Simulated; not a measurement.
V+, 22 electrons, occupied as [Ar] 3d4.

Calculated with a radial shooting solver on a logarithmic mesh with Libxc functionals: scalar-relativistic Kohn-Sham, r2SCAN, spin-unpolarised, spherical densities, finite nucleus; meta-GGA in the generalised Kohn-Sham scheme; Fermi nuclear charge, rms radius 3.6002 fm.

Energy parts (eV):
| part | energy |
|---|---|
| total | -25821.118 |
| kinetic | 26060.769 |
| electron-nucleus | -61385.967 |
| Hartree | 10737.150 |
| exchange-correlation | -1233.071 |

Orbitals (lengths in bohr, moments of r in powers of bohr; <r^-3> diverges for s and p1/2):
orbital,occ.,eigenvalue (eV),<r^-3>,<r>,<1/r>
1s,2,-5388.993,-,0.06645,22.84
2s,2,-612.7961,-,0.3074,4.818
2p,6,-510.7907,311.3,0.2737,4.704
3s,2,-75.6108,-,0.9562,1.469
3p,6,-48.4908,35.25,1.030,1.330
3d,4,-8.7157,2.266,1.548,0.9069

The highest occupied level is 3d at -8.716 eV. For comparison, the ionisation energy in NIST's Atomic Spectra Database is 14.63 eV (measured). In exact Kohn-Sham theory the highest level is minus the ionisation energy, but local and semilocal functionals leave it too shallow, through self-interaction and a potential that decays too fast; potentials with the right tail come closer. Summed over all electrons, <r^2> = 23.44 bohr^2, which gives a Langevin (diamagnetic) susceptibility term of -18.6 x 10^-6 cm^3/mol. The electron density at the nucleus is 9930 e/bohr^3 (large components only).

Beside tabulated values, note that spin-unpolarised runs miss the spin-polarisation part of the exchange energy of open shells.

Cost: the run behind this took 0.07 s of wall time on one thread (processor not recorded).
